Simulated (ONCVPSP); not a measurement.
## Configuration tests for curium (Cm) (ONCV)

ONCVPSP 4.0.1 input, shortened (lines: element, Z, core and valence counts, functional; n l f; lmax; l rc ep ncon nbas qcut; lloc lpopt rc5 dvloc0; l nproj debl; icmod fcfact rcfact), PBEsol, fully relativistic:

```
  Cm 96.00   13    5  -116133      upf
    1    0    2.00
    2    0    2.00
    2    1    6.00
    3    0    2.00
    3    1    6.00
    3    2   10.00
    4    0    2.00
    4    1    6.00
    4    2   10.00
    4    3   14.00
    5    0    2.00
    5    1    6.00
    5    2   10.00
    5    3    7.00
    6    0    2.00
    6    1    6.00
    6    2    1.00
    7    0    0.50
    3
    0    2.15    0.00    4    7    7.00
    1    1.60    0.00    5   10    6.10
    2    2.50    0.00    4    7    3.70
    3    1.05    0.00    5    9   12.00
    4    5    0.75    5.00
    0    2    2.60
    1    1    1.10
    2    2    0.30
    3    2    2.00
    3    5.00    1.20
```

Open shells are filled in proportion to 2j + 1.

In the d channel the program set the typed energies aside and used -0.397, 0.250 Ha (j = l + 1/2; the other j can differ).

Energies are relative to the spin-unpolarised reference configuration 5f7 6s2 6p6 6d1 7s0.5; without spin polarisation the order of configurations can differ from experiment.

```csv
valence configuration,charge,ΔE all-electron (eV),error AE − PS (meV)
5f7 6s2 6p6 6d1 7s0,+2,7.139,0.0
5f7 6s1 6p6 6d1 7s2,+1,48.266,-24
```

Q: What are ΔE and the potential's error for 5f7 6s2 6p6 6d1 7s1?

A: ΔE = -5.675 eV all-electron; the error (AE − PS) is -0.1 meV.

Q: What are ΔE and the potential's error for 5f7 6s2 6p6 6d1 7s2?

A: ΔE = -12.864 eV all-electron; the error (AE − PS) is -0.4 meV.

Levels in the configuration 5f7 6s2 6p6 6d1 7s2:

```
   level  all-electron (eV)  pseudo (eV)
5f j=7/2             -6.030       -6.015
5f j=5/2             -7.425       -7.403
6s j=1/2            -55.773      -55.769
6p j=3/2            -23.164      -23.169
6p j=1/2            -35.072      -35.073
6d j=5/2             -1.829       -1.832
6d j=3/2             -2.405       -2.408
7s j=1/2             -4.566       -4.566
```

Note: ghosts flagged at negative energy: s at -806.7 eV, p3/2 at -513.0 eV, d5/2 at -141.6 eV, p1/2 at -447.0 eV, d3/2 at -127.0 eV; GHOST(+) flagged for s at 47.1 eV. A true bound ghost makes a file unfit for plane-wave use.

Cost: the ONCVPSP run behind this took 15 s of wall time on one thread (processor not recorded).
